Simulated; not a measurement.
Program: an electronic-structure code.

Input file:

```yaml
crystal:
  periodic: [false, false, false]
  atoms:
    - { symbol: Al, position_ang: [-0.3228, -0.3652, 0.7417] }
    - { symbol: H, position_ang: [-0.9843, 1.439, 0.1818] }
    - { symbol: O, position_ang: [0.8859, -0.0989, 1.8119] }
    - { symbol: O, position_ang: [-1.5683, -1.425, 0.7202] }
    - { symbol: H, position_ang: [-0.4885, 1.2633, -0.6472] }
    - { symbol: O, position_ang: [0.2816, 0.4037, -1.2042] }
    - { symbol: O, position_ang: [1.013, 0.2602, -2.4012] }
    - { symbol: H, position_ang: [1.5967, -0.0446, 2.431] }
    - { symbol: H, position_ang: [-2.3278, -1.951, 0.5259] }
    - { symbol: H, position_ang: [1.9144, 0.5186, -2.1598] }
basis:
  gaussian: { orbitals: def2-mTZVP }
hamiltonian:
  xc: pbe
  dispersion: d4
neb:
  order_check: false
  images: 5
  f_tol: 0.03
  max_iterations: 8
  final_atoms:
    - { symbol: Al, position_ang: [-0.3228, -0.3652, 0.7417] }
    - { symbol: H, position_ang: [-0.9843, 1.439, 0.1818] }
    - { symbol: O, position_ang: [0.8859, -0.0989, 1.8119] }
    - { symbol: O, position_ang: [-1.5683, -1.425, 0.7202] }
    - { symbol: H, position_ang: [-0.4885, 1.2633, -0.6472] }
    - { symbol: O, position_ang: [0.2816, 0.4037, -1.2042] }
    - { symbol: O, position_ang: [1.013, 0.2602, -2.4012] }
    - { symbol: H, position_ang: [1.5967, -0.0446, 2.431] }
    - { symbol: H, position_ang: [-2.3278, -1.951, 0.5259] }
    - { symbol: H, position_ang: [1.9144, 0.5186, -2.1598] }
  initial_path: idpp
  relax_end_points: true
```

Command:

```bash
$ dft run input.yaml --threads 2 --pin off --max-ram 3072MiB --backend cpu --events-out ev --progress --plain --runs-dir out
```

**Question.** What happens when this is run?

**Answer.** The program refused the input.

```
Error: invalid value for `basis.gaussian`: such a run doesn't read neb.relax_end_points; remove what it names
```

Run time: the PBE-D4/def2-mTZVP path search behind this (10 atoms in its input) lasted 0.02 s of wall time on 2 threads of AMD EPYC 9R45 (Zen 5). The host was shared with other jobs. The program was a development build.
